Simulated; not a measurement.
Program: an electronic-structure code.

The input (input.yaml):

```yaml
crystal:
  periodic: [false, false, false]
  atoms:
    - { symbol: Zr, position_ang: [0.0, 0.0, 0.0] }
    - { symbol: Cl, position_ang: [0.0, 0.0, 2.87] }
    - { symbol: F, position_ang: [1.8671, 0.0, -0.6593] }
    - { symbol: Cl, position_ang: [-1.1869, 2.0563, -0.8392] }
    - { symbol: O, position_ang: [-0.975, -1.6891, -0.6893] }
    - { symbol: H, position_ang: [-1.4296, -2.1548, 0.0831] }
    - { symbol: P, position_ang: [1.0759, 2.5021, 0.905] }
    - { symbol: H, position_ang: [2.188, 2.2604, 1.7542] }
    - { symbol: H, position_ang: [1.4935, 3.2708, -0.2136] }
    - { symbol: H, position_ang: [0.6304, 1.4661, 2.2734] }
basis:
  gaussian: { orbitals: def2-SVP }
hamiltonian:
  xc: pbe
  dispersion: d4
neb:
  order_check: false
  images: 5
  f_tol: 0.03
  max_iterations: 8
  final_atoms:
    - { symbol: Zr, position_ang: [0.0, 0.0, 0.0] }
    - { symbol: Cl, position_ang: [0.0, 0.0, 2.87] }
    - { symbol: F, position_ang: [1.8671, 0.0, -0.6593] }
    - { symbol: Cl, position_ang: [-1.1869, 2.0563, -0.8392] }
    - { symbol: O, position_ang: [-0.975, -1.6891, -0.6893] }
    - { symbol: H, position_ang: [-1.4296, -2.1548, 0.0831] }
    - { symbol: P, position_ang: [1.0759, 2.5021, 0.905] }
    - { symbol: H, position_ang: [2.188, 2.2604, 1.7542] }
    - { symbol: H, position_ang: [1.4935, 3.2708, -0.2136] }
    - { symbol: H, position_ang: [0.6304, 1.4661, 2.2734] }
  initial_path:
    images:
      - { positions_ang: [[0.0, 0.0, 0.0], [0.0, 0.0, 2.87], [1.8671, 0.0, -0.6593], [-1.1869, 2.0563, -0.8392], [-0.975, -1.6891, -0.6893], [-1.4296, -2.1548, 0.0831], [1.0759, 2.5021, 0.905], [2.188, 2.2604, 1.7542], [1.4935, 3.2708, -0.2136], [0.6304, 1.4661, 2.2734]] }
      - { positions_ang: [[0.0, 0.0, 0.0], [0.0, 0.0, 2.87], [1.8671, 0.0, -0.6593], [-1.1869, 2.0563, -0.8392], [-0.975, -1.6891, -0.6893], [-1.4296, -2.1548, 0.0831], [1.0759, 2.5021, 0.905], [2.188, 2.2604, 1.7542], [1.4935, 3.2708, -0.2136], [0.6304, 1.4661, 2.2734]] }
      - { positions_ang: [[0.0, 0.0, 0.0], [0.0, 0.0, 2.87], [1.8671, 0.0, -0.6593], [-1.1869, 2.0563, -0.8392], [-0.975, -1.6891, -0.6893], [-1.4296, -2.1548, 0.0831], [1.0759, 2.5021, 0.905], [2.188, 2.2604, 1.7542], [1.4935, 3.2708, -0.2136], [0.6304, 1.4661, 2.2734]] }
      - { positions_ang: [[0.0, 0.0, 0.0], [0.0, 0.0, 2.87], [1.8671, 0.0, -0.6593], [-1.1869, 2.0563, -0.8392], [-0.975, -1.6891, -0.6893], [-1.4296, -2.1548, 0.0831], [1.0759, 2.5021, 0.905], [2.188, 2.2604, 1.7542], [1.4935, 3.2708, -0.2136], [0.6304, 1.4661, 2.2734]] }
      - { positions_ang: [[0.0, 0.0, 0.0], [0.0, 0.0, 2.87], [1.8671, 0.0, -0.6593], [-1.1869, 2.0563, -0.8392], [-0.975, -1.6891, -0.6893], [-1.4296, -2.1548, 0.0831], [1.0759, 2.5021, 0.905], [2.188, 2.2604, 1.7542], [1.4935, 3.2708, -0.2136], [0.6304, 1.4661, 2.2734]] }
      - { positions_ang: [[0.0, 0.0, 0.0], [0.0, 0.0, 2.87], [1.8671, 0.0, -0.6593], [-1.1869, 2.0563, -0.8392], [-0.975, -1.6891, -0.6893], [-1.4296, -2.1548, 0.0831], [1.0759, 2.5021, 0.905], [2.188, 2.2604, 1.7542], [1.4935, 3.2708, -0.2136], [0.6304, 1.4661, 2.2734]] }
      - { positions_ang: [[0.0, 0.0, 0.0], [0.0, 0.0, 2.87], [1.8671, 0.0, -0.6593], [-1.1869, 2.0563, -0.8392], [-0.975, -1.6891, -0.6893], [-1.4296, -2.1548, 0.0831], [1.0759, 2.5021, 0.905], [2.188, 2.2604, 1.7542], [1.4935, 3.2708, -0.2136], [0.6304, 1.4661, 2.2734]] }
  n_images: 5
```

Launched with:

```bash
$ dft run input.yaml --threads 4 --pin off --max-ram 5120MiB --backend cpu --events-out ev --progress --plain --runs-dir out
```

**Question.** What does the program answer?

**Answer.** The program refused the input.

```
Error: YAML parse error: error: line 44 column 3: unknown field `n_images`, expected one of images, spring, climbing, order_check, relax_end_points, f_tol, exx_force_gate, max_iterations, max_displacement, density_extrapolation, optimiser, initial_path, freeze_fraction, magnetization_jump, magnetization_bend, levels_near_fermi, parallel_images, constraints, final_atoms
  --> <input>:44:3
   |
42 |       - { positions_ang: [[0.0, 0.0, 0.0], [0.0, 0.0, 2.87], [1.867…
43 |       - { positions_ang: [[0.0, 0.0, 0.0], [0.0, 0.0, 2.87], [1.867…
44 |   n_images: 5
   |   ^ unknown field `n_images`, expected one of images, spring, climbing, order_check, relax_end_points, f_tol, exx_force_gate, max_iterations, max_displacement, density_extrapolation, optimiser, initial_path, freeze_fraction, magnetization_jump, magnetization_bend, levels_near_fermi, parallel_images, constraints, final_atoms
```

Run time: the PBE-D4/def2-SVP path search behind this (10 atoms in its input) lasted 0.02 s of wall time on 4 threads of Intel Xeon 6975P-C (Granite Rapids). The host was shared, so the time is rough. The program was a development build.
